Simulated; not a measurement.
The gradient vanishes at this geometry of Cl2H2O2Ti, reached from a start meant as Cl2H2O2Ti (point group C1).

```xyz
7

O     -0.6932    -1.5778    -0.6245
Ti    -0.4056     0.0481     0.1011
O     -1.4285     0.3548     1.2831
Cl     0.1066     1.8387    -1.2684
Cl     2.0117     0.3278     0.9160
H     -1.3543    -2.2317    -0.3892
H      1.7633     1.2402    -0.0183
```
Charge 0, spin multiplicity 1.

Minimum or saddle, according to PBE0/def2-TZVP, restricted?

Minimum. Modes (cm⁻¹): 75, 91, 126, 146, 210, 253 (the lowest ones). Another start of this set ends 41.5 kcal/mol lower at this level (the intended structure, SMILES [OH][Ti]([OH])([Cl])[Cl]; Cs).
